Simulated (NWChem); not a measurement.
Molecule: BH2SF3; SMILES of its parts FB(F)F.S

```xyz
7

B     -0.0016     0.9711    -0.0211
F      1.1316     1.0879    -0.6831
F      0.0134     1.0074     1.2992
F     -1.1492     1.0932    -0.6572
S     -0.0174    -1.7936    -0.0939
H      0.9216    -1.9283     0.8666
H     -1.0266    -1.9104     0.7951
```
Atoms are numbered in this order, from 1.

Program: NWChem. Coordinates come from a PBE0/def2-SVP optimisation. B3LYP is NWChem's, with the RPA form of VWN correlation. Static field.

Task: Predict the results for B3LYP/def2-SVPD. Quantities: isotropic polarisability (bohr³); anisotropy (bohr³).

Result: 
```json
{
  "isotropic polarisability (bohr³)": "41.0",
  "anisotropy (bohr³)": "8.5"
}
```
